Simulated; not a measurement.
C2H4CuF⁺, that is Cu(C2H4)F with one electron fewer. Total charge 1; doublet. Geometry B3LYP-D4/def2-SVP, that of the neutral singlet; atoms count from 1.

```
atom   x (Å)   y (Å)   z (Å)
 Cu1   0.302   1.156   0.462
  C2   0.185  -0.437  -0.820
  C3  -0.485  -0.728   0.346
  H4  -0.348  -0.068  -1.703
  H5   1.217  -0.766  -0.979
  H6  -0.005  -1.295   1.150
  H7  -1.569  -0.597   0.426
  F8   0.704   2.735   1.118
```

(1) Estimate the Mulliken populations from the PBE0/def2-TZVP orbitals of the program.

(2) Where does the spin sit?

(3) And the Mayer bond orders between heavy atoms (over 0.3)?

## Answers

(1) 
```tsv
atom	charge (e)	spin (α − β)	d electrons
Cu1	0.76	0.77	9.39
C2	-0.18	-0.01	–
C3	-0.19	-0.01	–
H4	0.23	0.00	–
H5	0.23	0.00	–
H6	0.23	0.00	–
H7	0.23	0.00	–
F8	-0.32	0.25	–
```
Mulliken values depend strongly on the basis.

(2) Summed by element: Cu 0.77, C -0.02, H 0.00, F 0.25, of 1 unpaired in all. Largest on single atoms: Cu1 0.77, F8 0.25, C2 -0.01.

(3) Cu1–C2 0.47 (2.05 Å); Cu1–C3 0.48 (2.04 Å); Cu1–F8 0.95 (1.76 Å); C2–C3 1.43 (1.38 Å).
